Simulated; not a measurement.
Values are calculated unless marked as measured or tabulated.
The promethium ion Pm14+, configuration [Kr] 4d9 5s2 (not the ground configuration).

Level of theory: scalar-relativistic Kohn-Sham, PBEsol, spin-polarised, spherical densities, finite nucleus; open shells are filled with parallel spins first (spin-orbit coupling, left out, can overturn this in heavy ions); Fermi nuclear charge, rms radius 4.962 fm (a radial shooting solver on a logarithmic mesh with Libxc functionals).

Energy parts (eV):
| part | energy |
|---|---|
| total | -270858.01 |
| kinetic | 288985.69 |
| electron-nucleus | -644462.22 |
| Hartree | 90440.12 |
| exchange-correlation | -5821.61 |

Orbitals (lengths in bohr, moments of r in powers of bohr; r(90%) holds 90 % of the orbital's charge):
orbital,occ.,eigenvalue (eV),<r^2>,r(90%)
1s up,1,-45300.17,0.0007322,0.0419
1s down,1,-45300.15,0.0007322,0.0419
2s up,1,-7620.323,0.01157,0.153
2s down,1,-7619.736,0.01157,0.153
2p up,3,-6838.827,0.009267,0.142
2p down,3,-6838.360,0.009266,0.142
3s up,1,-1899.677,0.07746,0.382
3s down,1,-1899.361,0.07744,0.382
3p up,3,-1654.250,0.07745,0.387
3p down,3,-1653.901,0.07743,0.387
3d up,5,-1317.829,0.06545,0.368
3d down,5,-1317.323,0.06543,0.368
4s up,1,-604.2103,0.3755,0.825
4s down,1,-602.7427,0.3756,0.825
4p up,3,-520.9999,0.4141,0.872
4p down,3,-519.5551,0.4144,0.873
4d up,5,-403.0425,0.4691,0.945
4d down,4,-401.6390,0.4699,0.946
5s up,1,-266.7766,1.465,1.60
5s down,1,-266.2838,1.469,1.60

The highest occupied level is 5s down at -266.28 eV. The spin density at the nucleus is -0.131 e/bohr^3 (1s -0.233, 2s -1.969, 3s -0.182, 4s 0.380, 5s 1.873). The density falls to 0.001 e/bohr^3 at r = 2.18 bohr.

Cost: the run behind this took 0.2 s (wall time) on one thread (processor not recorded).
